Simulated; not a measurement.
A made-up structure of C$_{2}$H$_{5}$BO, singlet:

C1  (-0.931, 0.568, -0.815)
C2  (-0.084, -0.529, -0.231)
B3  (2.020, -0.314, 1.454)
O4  (0.975, -0.409, 0.655)
H5  (-0.871, 0.581, -1.908)
H6  (-1.987, 0.446, -0.553)
H7  (-0.622, 1.554, -0.464)
H8  (-0.326, -1.546, -0.535)
H9  (1.788, -0.359, 2.580)
(Å)

It is relaxed with PBE-D4/def2-SVP and then PBE0-D4/def2-TZVP. Atoms count as bonded within 1.22 times the sum of their covalent radii (H–H: 0.88 Å). The end point is not checked to be a true minimum.

Problem. Does its bonding change? (Judge from chemistry; the calculation decides.)

Solution. By the calculation: No: no bond forms or breaks.

Where it ends: The first stage lowers the energy by 0.42 eV in 19 steps. It ends as C₂H₅BO ([BH][O][CH][CH3]):
```tsv
atom	x (Å)	y (Å)	z (Å)
C1	-0.8455	0.5513	-0.7024
C2	-0.3877	-0.6733	-0.0233
B3	1.8928	-0.2646	1.0592
O4	0.7409	-0.6139	0.6232
H5	-0.0592	0.9435	-1.3720
H6	-1.7311	0.3392	-1.3019
H7	-1.0965	1.3596	-0.0054
H8	-0.7124	-1.6720	-0.2765
H9	2.1608	0.0227	2.1828
```

Labels in which every atom is bracketed show which atoms are joined, not bond orders.

For scale, one of the runs: PBE0-D4/def2-TZVP relaxation, 154 basis functions, launched by `dft run in.yaml --threads 2 --pin off --events-out ev --progress --plain --max-ram 4352MiB`. Hardware: 2 CPU threads of an Intel Xeon Platinum 8223CL, shared host. Wall time about 32 s.
